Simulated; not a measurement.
Ra+, 87 electrons, occupied as [Rn] 7s1.

Calculated with a radial shooting solver on a logarithmic mesh with Libxc functionals: Dirac Kohn-Sham, PBE, spin-unpolarised, spherical densities, point nucleus.

Energy parts (eV):
part                       energy
total                  -681647.24
kinetic                 817725.60
electron-nucleus      -1744041.72
Hartree                 256684.62
exchange-correlation    -12015.73

Orbitals (lengths in bohr, moments of r in powers of bohr; <r^-3> diverges for s and p1/2):
orbital  occ.  eigenvalue (eV)      <r>  <r^-3>      <r^2>       <r^4>
1s1/2       2        -104028.9  0.01455       -  0.0002958   2.468e-07
2s1/2       2        -19102.04  0.06041       -   0.004392  0.00003427
2p1/2       2        -18388.26  0.04921       -   0.003055  0.00001987
2p3/2       4        -15311.58  0.05890   30080   0.004227  0.00003509
3s1/2       2        -4741.409   0.1571       -    0.02841    0.001224
3p1/2       2        -4418.462   0.1480       -    0.02565    0.001048
3p3/2       4        -3718.075   0.1655    7319    0.03185    0.001588
3d3/2       4        -3200.205   0.1431    1296    0.02405    0.001019
3d5/2       6        -3055.052   0.1484    1022    0.02571    0.001150
4s1/2       2        -1167.254   0.3436       -     0.1334     0.02557
4p1/2       2        -1023.999   0.3429       -     0.1340     0.02641
4p3/2       4        -845.7047   0.3786    1879     0.1628     0.03882
4d3/2       4        -615.6671   0.3779   308.2     0.1647     0.04217
4d5/2       6        -582.5679   0.3888   236.9     0.1742     0.04706
4f5/2       6        -281.4904   0.3850   56.29     0.1749     0.05619
4f7/2       8        -273.2613   0.3907   52.96     0.1799     0.05938
5s1/2       2        -247.0213   0.7322       -     0.5997      0.5078
5p1/2       2        -193.8355   0.7682       -     0.6631      0.6334
5p3/2       4        -154.7449   0.8494   409.3     0.8105      0.9487
5d3/2       4         -77.7860   0.9791   52.64      1.092       1.847
5d5/2       6         -72.2391    1.010   39.85      1.163       2.099
6s1/2       2         -40.4051    1.676       -      3.143       14.32
6p1/2       2         -26.3522    1.910       -      4.107       25.39
6p3/2       4         -20.6786    2.159   57.27      5.255       41.91
6d3/2       0          -6.3044    3.498   3.248      14.25       352.3
6d5/2       0          -5.9706    3.648   2.375      15.49       414.4
7s1/2       1          -7.6969    4.307       -      20.75       630.3
7p1/2       0          -5.1343    5.298       -      31.41        1451
7p3/2       0          -4.4933    5.853   6.764      38.25        2123

The highest occupied level is 7s1/2 at -7.697 eV. For comparison, the ionisation energy in NIST's Atomic Spectra Database is 10.147 eV (measured). In exact Kohn-Sham theory the highest level is minus the ionisation energy, but local and semilocal functionals leave it too shallow, through self-interaction and a potential that decays too fast; potentials with the right tail come closer. The density falls to 0.001 e/bohr^3 at r = 4.78 bohr.

Beside tabulated values, note that spin-unpolarised runs miss the spin-polarisation part of the exchange energy of open shells.

Timing: the run behind this took 0.29 s on one thread (processor not recorded).
